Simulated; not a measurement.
```yaml
crystal:
  periodic: [false, false, false]
  atoms:
    - {symbol: C, position_ang: [-0.823833, 0.490363, -0.149799]}
    - {symbol: C, position_ang: [-0.314310, -0.733233, 0.571036]}
    - {symbol: Ge, position_ang: [1.599216, -1.222970, 0.613640]}
    - {symbol: S, position_ang: [2.563802, 0.328356, -0.674528]}
    - {symbol: H, position_ang: [-1.950350, 0.632603, -0.091758]}
    - {symbol: H, position_ang: [-0.380074, 1.482531, 0.215126]}
    - {symbol: H, position_ang: [-0.609123, 0.391092, -1.275118]}
    - {symbol: H, position_ang: [-0.620275, -0.693883, 1.670664]}
    - {symbol: H, position_ang: [-0.814021, -1.651772, 0.202345]}
    - {symbol: H, position_ang: [1.487459, 1.018194, -1.011686]}
basis:
  gaussian: {orbitals: cc-pVTZ, fitting: {mean_field: def2-universal-jkfit}}
hamiltonian: {xc: {name: B2PLYP}, dispersion: d4}
scf: {lower_state_search: light}
```

```sh
$ dft run in.yaml --threads 4 --pin off --events-out ev --progress --plain --max-ram 10444MiB
```

(1) How does the program answer? (Estimate.)

## Answers

(1) The program gave: The input was rejected before any iteration.
```
Error: invalid value for `hamiltonian.dispersion`: no damping is tabulated for this functional; type it, or the functional that lends it
```
